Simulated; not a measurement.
Isolated molecules relaxed with PBE0-D4/def2-TZVP; ΔE leaves out vibrations. CCSD(T)/CBS adds triple-zeta CCSD(T) − MP2 to the extrapolated MP2 energy (def2 sets, frozen cores). This one scheme is used for every species. DFT in def2-TZVPP. B3LYP here is the variant with VWN-RPA as its local correlation; programs differ in this. One conformer a species, not always the lowest.

`F[Si](Cl)(Cl)S[SiH2]Cl` + CH₃OH → `CO[Si](F)(Cl)Cl` + `S[SiH2]Cl`  (ligand exchange at the Si–S bond)

Question: Is it downhill or uphill in electronic energy at CCSD(T)/CBS, and by how much? (Estimate.)

Answer: The calculation gave: Downhill: ΔE = -52.6 kJ/mol.

Question: What do these levels give: PBE-D4, r2SCAN-D4, PBE0-D4, PBE0, B3LYP, CCSD/def2-TZVPP? (An estimate is asked.)

Answer: The calculation gave: PBE-D4 -37.6, r2SCAN-D4 -52.0, PBE0-D4 -42.3, PBE0 -49.4, B3LYP -65.1, CCSD/def2-TZVPP -63.1 kJ/mol.

Largest T1 diagnostic among the species: 0.011.

From PBE to PBE0 (25 % exact exchange), in def2-TZVPP and without D4, ΔE moves by −4.2 kJ/mol. In def2-TZVPP, CCSD(T) changes the Hartree–Fock value by +23.4 kJ/mol (the triples alone add +4.9 kJ/mol) and MP2 changes it by +30.0 kJ/mol.

Wall times of runs on species here (6 to 9 atoms): PBE-D4/def2-TZVPP single point (4 runs), 1.4 to 9 s each on 2 to 4 threads, plus one NVIDIA H100 GPU for one of the runs; PBE0-D4/def2-TZVP vibrational analysis (3 runs), 29 s to 1.7 min each on 2 to 4 threads. The processor was AMD EPYC 7R13 (where recorded). Some hosts and some GPUs were shared with other jobs. The program was a development build.
